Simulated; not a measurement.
Input:

Input:
```yaml
crystal:
  periodic: [false, false, false]
  atoms:
    - {symbol: H, position_ang: [-0.00000000, -0.00000000, -1.94064139]}
    - {symbol: N, position_ang: [-0.00000000, -0.00000000, -0.94059254]}
    - {symbol: Si, position_ang: [0.00000000, 0.00000000, 0.60891351]}
basis:
  gaussian:
    orbitals: def2-SVPD
magnetization: {spin_polarized: false}
correlation: {method: ccsd_t, electrons: outside_noble_gas}
```

**Question.** What final total energy does it print?

**Answer.** -344.09863 Eh (CCSD(T)/def2-SVPD). The basis has 52 functions.
